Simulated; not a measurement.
Values are calculated unless marked as measured or tabulated.
Initial-state core-level shifts of the lawrencium ion Lr3+ when its valence configuration changes from [Rn] 5f14. Code: a radial shooting solver on a logarithmic mesh with Libxc functionals. Model: scalar-relativistic Kohn-Sham, r2SCAN, spin-unpolarised, spherical densities, finite nucleus; meta-GGA in the generalised Kohn-Sham scheme; Fermi nuclear charge, rms radius 5.95 fm (estimated from 0.836 A^(1/3) + 0.57 fm). Shifts are changes of the shell-averaged eigenvalues in eV (positive: less bound); the change of the density at the nucleus, which sets a Mossbauer isomer shift, is in e/bohr^3, on a base of 1.781e+07.

valence            2p       3s       3p       6p  density at nucleus
5f13 7p1      -10.826  -11.179  -11.180   -6.977                +284
5f13 6d1       -6.858   -7.253   -7.256   -3.404                +247
5f12 6d2      -13.933  -14.774  -14.780   -6.695                +510
5f12 7s2      -18.582  -19.343  -19.345  -10.589               +2253
5f13 7s1       -9.058   -9.417   -9.419   -5.310               +1037
5f13.5 7s0.5   -4.474   -4.648   -4.649   -2.658                +500
5f12 7p2      -22.051  -22.804  -22.806  -13.800                +607

Run times: 8 timed runs behind this took 0.15 to 0.17 s of wall time each (median 0.16 s), on one thread (processor not recorded).
